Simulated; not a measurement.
Input file:

```yaml
crystal:
  periodic: [false, false, false]
  atoms:
    - { symbol: Ta, position_ang: [0.0, 0.0, 0.0] }
    - { symbol: Cl, position_ang: [2.82, 0.0, 0.0] }
    - { symbol: F, position_ang: [0.0, 0.0, 1.93] }
    - { symbol: F, position_ang: [0.0, 0.0, -1.93] }
    - { symbol: "N", position_ang: [-1.08, 1.8706, 0.0] }
    - { symbol: H, position_ang: [-1.6414, 2.1584, 0.8518] }
    - { symbol: H, position_ang: [-1.0486, 2.5007, -0.8518] }
    - { symbol: F, position_ang: [-0.965, -1.6714, 0.0] }
    - { symbol: O, position_ang: [0.7315, -1.8635, 1.1725] }
    - { symbol: H, position_ang: [0.1654, -2.662, 0.9237] }
    - { symbol: H, position_ang: [1.9721, -1.3075, 0.8227] }
basis:
  gaussian: { orbitals: def2-SVP }
hamiltonian:
  xc: pbe
  dispersion: d4
relax:
  f_tol: 0.15
  max_steps: 25
  restrain:
    - { distance: [0, 8], at: 2.02, k: 30.0 }
    - { distance: [10, 1], at: 1.37, k: 30.0 }
    - { distance: [0, 1], at: 3.67, k: 30.0 }
    - { distance: [10, 8], at: 2.21, k: 30.0 }
output:
  orbitals: {}
```

Run as:

```bash
$ dft run input.yaml --threads 4 --pin off --max-ram 5120MiB --backend cpu --events-out ev --progress --plain --runs-dir out
```

Hardware: 4 threads of Arm Neoverse V1 (shared host).

Task: Roughly how long does this run take, and how much memory?

Result: 57 s, with a peak of 0.22 GiB, for 21 ionic steps.
